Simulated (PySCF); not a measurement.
Input for PySCF:
```python
from pyscf import gto, scf, dft

mol = gto.Mole()
mol.atom = '''
    F    -0.000000   -0.000000   -1.140698
    H     0.000000    0.000000    0.000000
    F     0.000000    0.000000    1.140698
'''
mol.basis = 'pc-1'
mol.charge = -1
mol.spin = 0
mol.verbose = 4
mol.build()

mf = dft.RKS(mol)
mf.xc = 'm062x'
mf = mf.density_fit(auxbasis='def2-universal-jkfit')
mf.kernel()
```

Q: What is the computed number of basis functions (PySCF with DF-M062X/pc-1)?

A: 33

Q: Predict the nuclear repulsion energy from DF-M062X/pc-1.

A: 27.1385 Eh

Q: Predict the HOMO energy from DF-M062X/pc-1.

A: -3.49 eV

Q: Give the HOMO-LUMO gap at the level DF-M062X/pc-1.

A: 15.36 eV

Q: Predict the Mulliken (on the basis functions themselves) charges in atom order from DF-M062X/pc-1.

A: F1 -0.69, H2 0.39, F3 -0.69
